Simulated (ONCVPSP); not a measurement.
**Building the ONCV potential for H (PBE, non-relativistic).**

The input file (ONCVPSP 4.0.1):

```
# ATOM AND REFERENCE CONFIGURATION
# atsym  z   nc   nv     iexc    psfile
  H 1.00    0    1        4      upf
#
#   n    l    f
    1    0    1.00
#
# PSEUDOPOTENTIAL AND OPTIMIZATION
# lmax
    1
#
#   l,   rc,      ep,       ncon, nbas, qcut
    0    0.75    0.00    4    7    7.20
    1    0.65    0.32    5   10   11.90
#
# LOCAL POTENTIAL
# lloc, lpopt,  rc(5),   dvloc0
    4    5    0.50    6.00
#
# VANDERBILT-KLEINMAN-BYLANDER PROJECTORs
# l, nproj, debl
    0    2    3.90
    1    2    3.40
#
# MODEL CORE CHARGE
# icmod, fcfact, rcfact
    0    0.00    0.00
#
# LOG DERIVATIVE ANALYSIS
# epsh1, epsh2, depsh
   -2.00    5.00    0.02
#
# OUTPUT GRID
# rlmax, drl
    6.00    0.01
#
# TEST CONFIGURATIONS
# ncnf
    1
# nvcnf
#   n    l    f
    1
    1    0    0.50
#
```

Command:

```bash
oncvpspnr.x < H.dat > H.out
```

Resulting log (shortened: citation, most of the input echo, consistency checks and plot data are left out):

```
ONCVPSP  (Optimized Norm-Conservinng Vanderbilt PSeudopotential)
scalar-relativistic version 4.0.1

#   n    l    f        energy (Ha)
    1    0    1.00    -2.3859990E-01

Reference configufation results
  iterations    20
  all-electron total energy (Ha)   -4.58928593D-01

Begin loop to  construct optimized pseudo wave functions
and semi-local pseudopoentials for all angular momenta

   Wellstate for l =  0  n =  3
     eigenvalue =   3.6614
     asymptotic potential =   4.1614
     half-point radius =  2.3319

Calculating optimized projector #   1

 for l=   0

    Fraction of norm inside rc  0.174728
    Optimizing pswf for qcut=   7.18 a_B^-1,  ecut=  25.78 Ha
    Residual kinetic energy error=  7.91D-04 Ha

    Energy error per electron        Cutoff
         Ha          eV             Ha
         0.01000     0.27211       10.41
         0.00100     0.02721       24.17
         0.00010     0.00272       99.34
         0.00001     0.00027      202.10

Calculating optimized projector #   2

 for l=   0

    Fraction of norm inside rc  0.079112
    Optimizing pswf for qcut=   7.18 a_B^-1,  ecut=  25.78 Ha
    Residual kinetic energy error=  1.81D-03 Ha

    Energy error per electron        Cutoff
         Ha          eV             Ha
         0.01000     0.27211       14.60
         0.00100     0.02721       29.36
         0.00010     0.00272       46.50
         0.00001     0.00027      157.38

   Wellstate for l =  1  n =  2
     eigenvalue =   0.3200
     asymptotic potential =   0.8200
     half-point radius =  4.3419

   Wellstate for l =  1  n =  3
     eigenvalue =   3.7200
     asymptotic potential =   4.2200
     half-point radius =  1.9657

Calculating optimized projector #   1

 for l=   1

    Fraction of norm inside rc  0.002919
    Optimizing pswf for qcut=  11.89 a_B^-1,  ecut=  70.66 Ha
    Residual kinetic energy error=  1.23D-07 Ha

    Energy error per electron        Cutoff
         Ha          eV             Ha
         0.01000     0.27211        1.66
         0.00100     0.02721        4.18
         0.00010     0.00272       11.02
         0.00001     0.00027       25.70

Calculating optimized projector #   2

 for l=   1

    Fraction of norm inside rc  0.039438
    Optimizing pswf for qcut=  11.89 a_B^-1,  ecut=  70.66 Ha
    Residual kinetic energy error=  3.05D-06 Ha

    Energy error per electron        Cutoff
         Ha          eV             Ha
         0.01000     0.27211        9.41
         0.00100     0.02721       14.37
         0.00010     0.00272       36.23
         0.00001     0.00027       58.55

Construct Vanderbilt / Kleinmman-Bylander projectors

B matrix Hermiticity error, ll=   0
   1   2    8.5994E-09

  Orthonormal projector coefficients -7.5535E+00 -2.7812E+00

B matrix Hermiticity error, ll=   1
   1   2    7.1076E-11

  Orthonormal projector coefficients -8.0069E+00 -2.3719E+00

Pseudoatom total energy   -0.458824

Diagnostic tests using Vanderbilt-Kleinman-Bylander pseudopotentials
  1 or more projectors used as specified by nproj input data

   l    rcore       rmatch      e in        delta e   norm test  slope test

   0   0.7525286   0.7753770  -0.2385999  -0.0000000   1.0000000   1.0000000
   0   0.7525286   0.7753770   3.6614001   0.0000000   1.0000000   1.0000000

   1   0.6518857   0.6716784   0.3200000  -0.0000000   1.0000000   1.0000000
   1   0.6518857   0.6716784   3.7200000   0.0000000   1.0000000   1.0000000

 Testing for bound ghosts
   n   l    E NL Schr. Eq   E Basis Diag.   E Cutoff

   1   0       -0.238600        0.027365    328.94

 Testing for highly-localized positive-energy ghosts
       l    <radius>/rc     E Basis Diag.   E Cutoff

Test configuration 0

   n   l     f        eae           eps        diff
   1   0  1.0000   -0.23859990   -0.23859990   -4.81D-09

    Total energies and differences
      AE_ref= -4.58928593D-01  AE_tst= -4.58928593D-01  dif=  0.00D+00
      PS_ref= -4.58824215D-01  PS_tst= -4.58824215D-01  dif= -2.22D-16
      PSP excitation error=  2.22D-16

Test configuration 1

   n   l     f        eae           eps        diff
   1   0  0.5000   -0.46600727   -0.46594303    6.42D-05

    Total energies and differences
      AE_ref= -4.58928593D-01  AE_tst= -2.83942758D-01  dif=  1.75D-01
      PS_ref= -4.58824215D-01  PS_tst= -2.83850409D-01  dif=  1.75D-01
      PSP excitation error=  1.20D-05
```

oncvpspnr.x prints “scalar-relativistic version” in its banner although the run is non-relativistic.

The run took about 6.7 s on one core of a shared server CPU.
